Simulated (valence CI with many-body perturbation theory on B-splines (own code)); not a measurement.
# Forbidden lines of Ac48+

Method: configuration interaction combined with many-body perturbation theory (CI+MBPT): five valence electrons over a frozen Dirac-Fock core [Kr], radial functions for each j: 7 s, 7 p, 8 d, 6 f, 4 g, 1 h, with the one-electron correlation potential Σ1 (screened to all orders), the two-electron term Σ2, the three-electron term Σ3, Breit, model QED; selected single and double excitations, second order for the rest, scaled by the run's own slope (own B-spline code, finite nucleus).

The last digits are not significant, and no measured levels were compared; by estimate large intervals hold to a few tenths of a per cent, small ones and those within an open d or f shell to about a per cent. Excitations out of the core, of the other parity, are not computed and may begin above about 174 eV (a cautious bound); beyond it only levels of the ground parity were kept, without lifetimes.

Lines 51 to 100 of 120 in falling wavelength, among levels below 173.79 eV, chosen from the decays that carry over 1 % of a level's rate. Wavelengths and rates use the calculated energies. Electric multipoles are in the length gauge, E1 and E2 with the static RPA response of the core. Weak lines are less certain than strong ones. Lines between different terms over intervals too small for the method are left out, as are lines whose strength nearly cancels. The highest levels of a list are the least certain. Branching is blank where the lifetime is uncertain.

Levels are named by their leading jj configuration (3d3/2^4 stands for four electrons in 3d with j = 3/2), which in mixed levels can hold well under half, so a name can repeat and another be missing. Letters in brackets count levels of one name in rising energy.

| λ vac (Å) | Upper | Lower | Type | A (s⁻¹) | Branch % |
| --- | --- | --- | --- | --- | --- |
| 261.6 | (4d3/2 4d5/2^4) J=7/2 [a] | (4d3/2^2 4d5/2^3) J=5/2 [b] | M1 | 3.70e+05 | 16.0 |
| 261.2 | (4d3/2 4d5/2^4) J=5/2 [a] | (4d3/2^2 4d5/2^3) J=7/2 [a] | M1 | 5.43e+05 | 16.2 |
| 260.7 | (4d3/2^2 4d5/2^3) J=3/2 [b] | (4d3/2^3 4d5/2^2) J=1/2 | M1 | 7.71e+04 | 13.4 |
| 260.6 | (4d3/2 4d5/2^4) J=9/2 | (4d3/2^2 4d5/2^3) J=7/2 [b] | M1 | 2.21e+05 | 13.4 |
| 259.9 | (4d3/2^2 4d5/2^3) J=13/2 | (4d3/2^3 4d5/2^2) J=11/2 | M1 | 1.73e+05 |  |
| 259.6 | (4d3/2^2 4d5/2^3) J=1/2 [a] | (4d3/2^3 4d5/2^2) J=3/2 [a] | M1 | 1.09e+06 | 67.0 |
| 258.8 | (4d3/2^3 4d5/2^2) J=3/2 [a] | (4d3/2^4 4d5/2) J=5/2 | M1 | 1.13e+06 | 100.0 |
| 255.2 | (4d3/2 4d5/2^4) J=9/2 | (4d3/2^2 4d5/2^3) J=9/2 [b] | M1 | 6.89e+05 | 41.9 |
| 254.9 | (4d3/2 4d5/2^4) J=3/2 [a] | (4d3/2^2 4d5/2^3) J=5/2 [b] | M1 | 3.24e+05 | 11.3 |
| 254.6 | (4d3/2^2 4d5/2^3) J=7/2 [b] | (4d3/2^3 4d5/2^2) J=5/2 [b] | M1 | 2.33e+04 | 5.4 |
| 253.9 | (4d3/2^2 4d5/2^3) J=3/2 [a] | (4d3/2^3 4d5/2^2) J=3/2 [a] | M1 | 1.04e+06 | 48.1 |
| 253.4 | (4d3/2 4d5/2^4) J=5/2 [b] | (4d3/2^2 4d5/2^3) J=3/2 [b] | M1 | 3.86e+05 | 21.4 |
| 252.9 | (4d3/2 4d5/2^4) J=5/2 [b] | (4d3/2^2 4d5/2^3) J=5/2 [c] | M1 | 8.01e+04 | 4.4 |
| 252.8 | (4d3/2 4d5/2^4) J=3/2 [a] | (4d3/2^2 4d5/2^3) J=3/2 [a] | M1 | 1.16e+06 | 40.4 |
| 251.8 | (4d3/2^2 4d5/2^3) J=5/2 [b] | (4d3/2^3 4d5/2^2) J=3/2 [a] | M1 | 1.73e+05 | 14.2 |
| 250.9 | (4d3/2^2 4d5/2^3) J=5/2 [c] | (4d3/2^3 4d5/2^2) J=5/2 [b] | M1 | 4.05e+04 | 2.7 |
| 250.4 | (4d3/2^2 4d5/2^3) J=3/2 [b] | (4d3/2^3 4d5/2^2) J=5/2 [b] | M1 | 3.19e+05 | 55.4 |
| 250.4 | (4d3/2^2 4d5/2^3) J=9/2 [b] | (4d3/2^3 4d5/2^2) J=9/2 | M1 | 7.86e+05 | 56.8 |
| 249.3 | (4d3/2 4d5/2^4) J=5/2 [b] | (4d3/2^2 4d5/2^3) J=7/2 [b] | M1 | 2.86e+04 | 1.6 |
| 248.9 | (4d3/2 4d5/2^4) J=11/2 | (4d3/2^2 4d5/2^3) J=13/2 | M1 | 2.51e+05 | 14.0 |
| 247.7 | (4d3/2^2 4d5/2^3) J=5/2 [b] | (4d3/2^3 4d5/2^2) J=7/2 [a] | M1 | 4.08e+05 | 33.6 |
| 247.5 | (4d3/2 4d5/2^4) J=3/2 [a] | (4d3/2^2 4d5/2^3) J=1/2 [a] | M1 | 8.18e+05 | 28.5 |
| 245.4 | (4d3/2^2 4d5/2^3) J=7/2 [b] | (4d3/2^3 4d5/2^2) J=9/2 | M1 | 2.37e+05 | 54.8 |
| 244.7 | (4d3/2^2 4d5/2^3) J=1/2 [b] | (4d3/2^3 4d5/2^2) J=1/2 | M1 | 5.07e+05 | 47.6 |
| 244.5 | (4d3/2^3 4d5/2^2) J=9/2 | (4d3/2^4 4d5/2) J=5/2 | E2 | 4.19e+02 | 60.9 |
| 244.2 | (4d3/2 4d5/2^4) J=7/2 [a] | (4d3/2^2 4d5/2^3) J=9/2 [a] | M1 | 7.55e+05 | 32.6 |
| 243.0 | (4d3/2^2 4d5/2^3) J=7/2 [c] | (4d3/2^3 4d5/2^2) J=7/2 [b] | M1 | 2.98e+05 | 40.3 |
| 243.0 | (4d3/2^2 4d5/2^3) J=7/2 [a] | (4d3/2^3 4d5/2^2) J=5/2 [a] | M1 | 3.22e+05 | 24.8 |
| 238.8 | (4d3/2^2 4d5/2^3) J=9/2 [b] | (4d3/2^3 4d5/2^2) J=11/2 | M1 | 2.58e+05 | 18.7 |
| 238.2 | (4d3/2 4d5/2^4) J=5/2 [a] | (4d3/2^2 4d5/2^3) J=5/2 [a] | M1 | 2.53e+06 | 75.3 |
| 238.0 | (4d3/2 4d5/2^4) J=11/2 | (4d3/2^2 4d5/2^3) J=9/2 [a] | M1 | 3.22e+05 | 17.9 |
| 237.2 | (4d3/2 4d5/2^4) J=7/2 [a] | (4d3/2^2 4d5/2^3) J=7/2 [a] | M1 | 6.42e+05 | 27.8 |
| 236.0 | (4d3/2^3 4d5/2^2) J=5/2 [b] | (4d3/2^4 4d5/2) J=5/2 | M1 | 1.36e+04 | 66.1 |
| 236.0 | (4d3/2^3 4d5/2^2) J=5/2 [b] | (4d3/2^4 4d5/2) J=5/2 | E2 | 1.91e+03 | 9.3 |
| 234.7 | (4d3/2 4d5/2^4) J=11/2 | (4d3/2^2 4d5/2^3) J=11/2 | M1 | 1.03e+06 | 57.4 |
| 233.6 | (4d3/2^2 4d5/2^3) J=7/2 [c] | (4d3/2^3 4d5/2^2) J=5/2 [b] | M1 | 1.33e+05 | 18.0 |
| 233.5 | (4d3/2^2 4d5/2^3) J=3/2 [c] | (4d3/2^3 4d5/2^2) J=3/2 [b] | M1 | 1.94e+05 | 46.1 |
| 233.2 | (4d3/2^2 4d5/2^3) J=9/2 [b] | (4d3/2^3 4d5/2^2) J=7/2 [a] | M1 | 2.10e+05 | 15.2 |
| 230.3 | (4d3/2 4d5/2^4) J=5/2 [b] | (4d3/2^2 4d5/2^3) J=5/2 [b] | M1 | 5.23e+05 | 29.0 |
| 229.4 | (4d3/2^2 4d5/2^3) J=5/2 [c] | (4d3/2^3 4d5/2^2) J=3/2 [a] | M1 | 2.24e+05 | 15.0 |
| 229.0 | (4d3/2^2 4d5/2^3) J=3/2 [b] | (4d3/2^3 4d5/2^2) J=3/2 [a] | M1 | 1.45e+05 | 25.1 |
| 228.9 | (4d3/2^2 4d5/2^3) J=7/2 [b] | (4d3/2^3 4d5/2^2) J=7/2 [a] | M1 | 1.69e+04 | 3.9 |
| 228.5 | (4d3/2 4d5/2^4) J=5/2 [b] | (4d3/2^2 4d5/2^3) J=3/2 [a] | M1 | 1.75e+05 | 9.7 |
| 227.5 | (4d3/2^3 4d5/2^2) J=1/2 | (4d3/2^4 4d5/2) J=5/2 | E2 | 1.36e+03 | 32.6 |
| 227.1 | (4d3/2^3 4d5/2^2) J=7/2 [b] | (4d3/2^4 4d5/2) J=5/2 | M1 | 2.42e+04 | 98.0 |
| 225.9 | (4d3/2^2 4d5/2^3) J=5/2 [c] | (4d3/2^3 4d5/2^2) J=7/2 [a] | M1 | 4.71e+05 | 31.6 |
| 225.9 | (4d3/2^2 4d5/2^3) J=7/2 [c] | (4d3/2^3 4d5/2^2) J=9/2 | M1 | 2.93e+05 | 39.6 |
| 225.1 | (4d3/2 4d5/2^4) J=9/2 | (4d3/2^2 4d5/2^3) J=9/2 [a] | M1 | 2.26e+04 | 1.4 |
| 224.4 | (4d3/2^2 4d5/2^3) J=9/2 [c] | (4d3/2^3 4d5/2^2) J=7/2 [b] | M1 | 3.14e+05 | 77.8 |
| 223.5 | (4d3/2^2 4d5/2^3) J=5/2 [d] | (4d3/2^3 4d5/2^2) J=3/2 [b] | M1 | 3.06e+05 | 44.5 |

The run behind this needed 7.6 min on one thread of Intel Xeon at 2.3 GHz. The host was shared with other jobs.
